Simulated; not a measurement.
```yaml
crystal:
  periodic: [false, false, false]
  atoms:
    - {symbol: B, position_ang: [-0.029496, -0.060719, -1.462753]}
    - {symbol: N, position_ang: [1.136603, -0.405677, 0.728502]}
    - {symbol: C, position_ang: [1.086603, -0.455677, 0.728502]}
    - {symbol: C, position_ang: [-0.982165, 0.655921, 0.724255]}
    - {symbol: H, position_ang: [1.338463, -0.035552, 1.725524]}
    - {symbol: H, position_ang: [2.025078, -0.611557, 0.174219]}
    - {symbol: H, position_ang: [0.645369, -1.472681, 0.910351]}
    - {symbol: H, position_ang: [-1.627882, 1.352459, 0.167355]}
    - {symbol: H, position_ang: [-1.587858, -0.272820, 0.904902]}
    - {symbol: H, position_ang: [-0.773834, 1.098453, 1.721633]}
    - {symbol: H, position_ang: [1.057318, -0.196137, -2.058307]}
    - {symbol: H, position_ang: [-0.743550, 0.767778, -2.060950]}
    - {symbol: H, position_ang: [-0.627465, -1.177921, -1.467297]}
basis:
  gaussian: {orbitals: ANO-RCC-VTZP}
total_charge: -1
hamiltonian: {xc: {name: PBE0}}
scf: {omitted_lower_state_checks: [starts]}
```

```sh
$ dft run in.yaml --threads 4 --pin off --events-out ev --progress --plain --max-ram 3916MiB
```

Output, abridged:

```
Functional definition: PBE0
1482 factors; their error is unknown
mean field evaluation 1: about 1387.0958 eV, gradient 1.8e2 eV
mean field evaluation 2: about 1368.9442 eV, gradient 9.5e1 eV
mean field evaluation 4: about 1357.5735 eV, gradient 1.3e1 eV
mean field evaluation 8: about 1357.1353 eV, gradient 2.3e-1 eV
a density is far from that of the atoms, so the factors are made again for it
1924 factors; integrals over basis functions are off by at most 8.4e-4 eV
mean field evaluation 16: about 1358.6682 eV, gradient 4.2e0 eV
mean field 1355.88028183 eV, 49.8276813087 hartree, gradient 6.1e-5 eV, S^2 0.000000; 0 other end points of the search recorded, 0 dependent functions left out
reference 1355.88022692 eV, 49.8276792908 hartree; 17, 17 occupied and 229, 229 virtual orbitals, 1924 factors
Total energy: 1355.88022692 eV, 49.8276792908 hartree
Relativity: scalar
Checks for a lower state left out: starts
```

In this input one atom was put on top of another. The run converged. The result belongs to that input, not to the species as meant.

DK, ANO-RCC and x2c sets are all-electron and run with scalar relativity unless a key says otherwise. The highest occupied level of an anion often lies above zero with these methods, and sets without diffuse functions describe the outer electron poorly.

Cost: the run behind this (13 atoms in its input) took 26 s (wall time) on 4 threads of Arm Neoverse V2. The host was shared with other jobs. The program was a development build.
